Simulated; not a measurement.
Polarisabilities and homonuclear dispersion coefficients (atomic units). Level of theory: scalar-relativistic Kohn-Sham, LDA (Slater exchange, Perdew-Wang correlation), spin-unpolarised, spherical densities, finite nucleus; Fermi nuclear charge, rms radius of each element as measured or else 0.836 A^(1/3) + 0.57 fm (a radial shooting solver on a logarithmic mesh with Libxc functionals). Response by self-consistent Sternheimer equations with the Hartree and adiabatic LDA kernel, the relativistic mass of each level held fixed and spin-orbit coupling left out. For heavy and open-shell atoms this level of theory can miss by tens of per cent. "Uncoupled" leaves out the induced potential. Quadrupole and octupole values are given only where no p, d or f shell is open.

| species | configuration | alpha1 (bohr^3) | alpha1, uncoupled | alpha2 (bohr^5) | alpha3 (bohr^7) | C6 | C8 | recommended alpha1 |
|---|---|---|---|---|---|---|---|---|
| Hg | [Hg] | 33.77 | 68.38 | 245.6 | 3940 | 328.1 | 12500 | 33.91 +/- 0.34 |
| Hg+ | [Xe] 4f14 5d10 6s1 | 18.05 | 33.11 | 96.54 | 925.6 | 137.4 | 3477 | - |
| Hg2+ | [Xe] 4f14 5d10 | 8.161 | 13.60 | 46.03 | 207.8 | 53.77 | 990.8 | - |
| Hg3+ | [Xe] 4f14 5d9 | 5.745 | 9.197 | - | - | 33.78 | - | - |
| Hg4+ | [Xe] 4f14 5d8 | 4.261 | 6.626 | - | - | 22.44 | - | - |
| Hg5+ | [Xe] 4f14 5d7 | 3.271 | 4.987 | - | - | 15.49 | - | - |
| Hg6+ | [Xe] 4f14 5d6 | 2.574 | 3.878 | - | - | 10.99 | - | - |

Recommended values: Schwerdtfeger and Nagle, table of static dipole polarisabilities (2023 update), measured or computed.

Beside tabulated values, note that spin-unpolarised runs miss the spin-polarisation part of the exchange energy of open shells.

Time and hardware: 7 timed runs behind this took 1.8 to 2.1 s of wall time each (median 1.8 s), on one thread (processor not recorded).
